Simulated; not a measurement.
Xe, configuration [Xe]. Calculated with a radial shooting solver on a logarithmic mesh with Libxc functionals: scalar-relativistic Kohn-Sham, LDA (Slater exchange, Perdew-Wang correlation), spin-polarised, spherical densities, point nucleus.

Unscreened Slater integrals over Kohn-Sham orbitals (hartree). They are taken over the spin-up orbitals.

\begin{tabular}{lr}
integral & value \\ \hline
F0(5p,5p) & 0.39144 \\
F2(5p,5p) & 0.20634 \\
F0(5p,5s) & 0.43037 \\
G1(5p,5s) & 0.27798 \\
F0(5p,4d) & 0.49864 \\
F2(5p,4d) & 0.13042 \\
G1(5p,4d) & 0.038610 \\
G3(5p,4d) & 0.036025 \\
F0(5p,4p) & 0.50523 \\
F2(5p,4p) & 0.11278 \\
G0(5p,4p) & 0.021169 \\
G2(5p,4p) & 0.027075 \\
F0(5s,5s) & 0.48579 \\
F0(5s,4d) & 0.59823 \\
G2(5s,4d) & 0.069903 \\
F0(5s,4p) & 0.60900 \\
G1(5s,4p) & 0.042060 \\
F0(4d,4d) & 1.0281 \\
F2(4d,4d) & 0.52030 \\
F4(4d,4d) & 0.34567 \\
F0(4d,4p) & 1.0938 \\
F2(4d,4p) & 0.55648 \\
G1(4d,4p) & 0.70858 \\
G3(4d,4p) & 0.43964 \\
F0(4p,4p) & 1.1741 \\
F2(4p,4p) & 0.61557 \\
\end{tabular}

Time and hardware: the calculation behind this needed 0.24 s on one thread (processor not recorded).
